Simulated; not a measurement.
Exchange energies: the exact (Fock) value of the Kohn-Sham orbitals and density-functional approximations, as 100 (|E| - |E exact|)/|E exact|, negative where the magnitude is too small. Species: Lu+ [Xe] 4f14 6s2; Pd [Kr] 4d10; Ga2+ [Ar] 3d10 4s1. Calculated with a radial shooting solver on a logarithmic mesh with Libxc functionals: non-relativistic Kohn-Sham, PBE, spin-polarised, spherical densities, point nucleus. Every spin shell is full or empty, so the densities are truly spherical. Functionals are evaluated on that one density, not self-consistently.

functional            Lu+        Pd      Ga2+
exact (hartree)  -282.260  -138.957  -72.9905
LDA                 -3.81     -4.95     -5.71
PBEsol              -1.67     -2.27     -2.46
revPBE              -0.02     -0.22     +0.01
RPBE                +0.02     -0.16     +0.09
PW86                -0.10     -0.08     +0.34
OPTX                +1.97     +1.21     +0.96
EV93                -0.24     -0.18     +0.39
Tao-Mo              -0.61     -0.73     -0.41
TASK                -1.80     -2.27     -2.44

Cost: 3 timed runs behind this took 0.19 to 0.33 s of wall time each, on one thread (processor not recorded).
